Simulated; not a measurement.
System: C₂H₉Si₂, net charge 0, doublet state. It need not be the lowest isomer of its formula. 
Geometry from a B3LYP-D3(BJ)/def2-TZVP optimisation:
SMILES: [CH2][SiH2]C[SiH3]
```xyz
13

C      2.7237    -0.0110     0.1145
Si     0.9732     0.4536     0.4585
C     -0.2451    -0.5799    -0.5405
Si    -2.0527    -0.1683    -0.2474
H      3.3052     0.4408    -0.6817
H      3.2437    -0.7878     0.6644
H      0.7665     1.8836     0.1196
H      0.6851     0.2577     1.9011
H     -0.0216    -0.4525    -1.6040
H     -0.0809    -1.6362    -0.3070
H     -2.4016    -0.3732     1.1789
H     -2.3205     1.2475    -0.5968
H     -2.9350    -1.0289    -1.0732
```
Charge 0, spin multiplicity 2.

Computed values are from the program. Correlated levels leave the core frozen unless marked. UHF or UKS for open shells. No spin-orbit coupling. Non-relativistic. Basis-set limits of correlation are two-point, X^-3; Hartree-Fock from the larger set.

```yaml
atomisation energy De: 4338.0 kJ/mol at CCSD(T)/CBS(cc-pV(T+d)Z,cc-pV(Q+d)Z)
total_energy: -659.6099 Eh at CCSD(T)/CBS(cc-pV(T+d)Z,cc-pV(Q+d)Z)
dipole_moment: 1.30 D at CCSD(T)/aug-cc-pV(D+d)Z
T1 diagnostic: 0.012 at CCSD/cc-pV(Q+d)Z
```
